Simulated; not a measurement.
Geometry optimisation, DFT PBE-D3(BJ), scalar-relativistic, plane waves, PAW.

The input (input.yaml):

```yaml
crystal:
  lattice:
    - [9.864, 0.0, 0.0]
    - [-4.932, 8.542475, 0.0]
    - [0.0, 0.0, 12.0]
  atoms:
    - { symbol: C, position: [0.0, 0.0, 0.0833333] }
    - { symbol: C, position: [0.1666667, 0.0833333, 0.0833333] }
    - { symbol: C, position: [0.0, 0.25, 0.0833333] }
    - { symbol: C, position: [0.1666667, 0.3333333, 0.0833333] }
    - { symbol: C, position: [0.0, 0.5, 0.0833333] }
    - { symbol: C, position: [0.1666667, 0.5833333, 0.0833333] }
    - { symbol: C, position: [0.0, 0.75, 0.0833333] }
    - { symbol: C, position: [0.1666667, 0.8333333, 0.0833333] }
    - { symbol: C, position: [0.25, 0.0, 0.0833333] }
    - { symbol: C, position: [0.4166667, 0.0833333, 0.0833333] }
    - { symbol: C, position: [0.25, 0.25, 0.0833333] }
    - { symbol: C, position: [0.4166667, 0.3333333, 0.0833333] }
    - { symbol: C, position: [0.25, 0.5, 0.0833333] }
    - { symbol: C, position: [0.4166667, 0.5833333, 0.0833333] }
    - { symbol: C, position: [0.25, 0.75, 0.0833333] }
    - { symbol: C, position: [0.4166667, 0.8333333, 0.0833333] }
    - { symbol: C, position: [0.5, 0.0, 0.0833333] }
    - { symbol: C, position: [0.6666667, 0.0833333, 0.0833333] }
    - { symbol: C, position: [0.5, 0.25, 0.0833333] }
    - { symbol: C, position: [0.6666667, 0.3333333, 0.0833333] }
    - { symbol: C, position: [0.5, 0.5, 0.0833333] }
    - { symbol: C, position: [0.6666667, 0.5833333, 0.0833333] }
    - { symbol: C, position: [0.5, 0.75, 0.0833333] }
    - { symbol: C, position: [0.6666667, 0.8333333, 0.0833333] }
    - { symbol: C, position: [0.75, 0.0, 0.0833333] }
    - { symbol: C, position: [0.9166667, 0.0833333, 0.0833333] }
    - { symbol: C, position: [0.75, 0.25, 0.0833333] }
    - { symbol: C, position: [0.9166667, 0.3333333, 0.0833333] }
    - { symbol: C, position: [0.75, 0.5, 0.0833333] }
    - { symbol: C, position: [0.9166667, 0.5833333, 0.0833333] }
    - { symbol: C, position: [0.75, 0.75, 0.0833333] }
    - { symbol: C, position: [0.9166667, 0.8333333, 0.0833333] }
    - { symbol: Li, position: [0.4705448, 0.3447076, 0.2525], spin: 1.0 }
magnetization:
  spin_polarized: true
basis:
  ecutwfc: 420.0
kpoints:
  mp_grid: { grid: [2, 2, 1] }
hamiltonian:
  xc: pbe
  dispersion: d3bj
scf:
  occupations: { method: gaussian, width: 0.02 }
  lower_state_search: "off"
relax:
  f_tol: 0.03
  max_steps: 60
  adjacent_minimum: "off"
```

Run as:

```bash
$ dft run input.yaml --threads 4 --pin off --max-ram 10240MiB --backend cpu --events-out ev --progress --plain --runs-dir out
```

Task: Where does it end, and by what steps?

Result: The run converged. The force dipped under the threshold on the way, but the program's further checks kept it going. Limits of this set-up: coarse k mesh, slab without dipole correction, a typed lattice constant that wasn't relaxed here. After 15 steps the energy has fallen by 0.283 eV; Li33 moved furthest, 1.00 Å. Joined: C20–Li33 (2.84 → 2.22 Å), C22–Li33 (2.97 → 2.22 Å), C29–Li33 (3.14 → 2.22 Å).

```csv
step,energy less start (eV),largest force component (eV/Å),accepted
0,0.0000,0.409,yes
1,-0.0526,0.289,yes
2,-0.1001,0.165,yes
3,-0.1530,0.207,yes
4,-0.2163,0.199,yes
5,-0.2636,0.250,yes
6,-0.2726,0.136,yes
7,-0.2801,0.068,yes
8,-0.2815,0.128,yes
9,-0.2543,0.637,no
10,-0.2822,0.099,yes
11,-0.2801,0.243,no
12,-0.2828,0.032,yes
13,-0.2816,0.115,no
14,-0.2829,0.014,yes
15,-0.2829,0.006,yes
```

```xyz
33
Lattice="9.8640 0.0000 0.0000 -4.9320 8.5425 0.0000 0.0000 0.0000 12.0000" Properties=species:S:1:pos:R:3
C -0.024 -0.017 1.015
C 1.209 0.689 1.013
C -1.256 2.118 1.015
C -0.025 2.826 1.013
C -2.487 4.255 1.013
C -1.256 4.963 1.015
C -3.721 6.392 1.013
C -2.488 7.098 1.015
C 2.442 -0.018 1.013
C 3.676 0.684 1.011
C 1.203 2.115 1.012
C 2.436 2.823 0.998
C -0.025 4.255 1.013
C 1.203 4.966 1.012
C -1.256 6.391 1.016
C -0.024 7.098 1.015
C 4.910 -0.018 1.013
C 6.143 0.689 1.013
C 3.676 2.112 0.998
C 4.916 2.823 0.998
C 2.436 4.259 0.998
C 3.676 4.969 0.998
C 1.209 6.392 1.013
C 2.442 7.099 1.013
C 7.376 -0.016 1.015
C 8.608 0.690 1.016
C 6.149 2.115 1.012
C 7.377 2.826 1.013
C 4.916 4.259 0.998
C 6.149 4.966 1.012
C 3.676 6.398 1.011
C 4.910 7.099 1.013
Li 3.676 3.541 2.693
```

Whether the end is a true minimum wasn't checked by a vibrational analysis.

Run time: 100 s on 4 threads of AMD EPYC 9R45 96-Core Processor (Zen 5), on a shared host, peak memory 2.5 GiB.
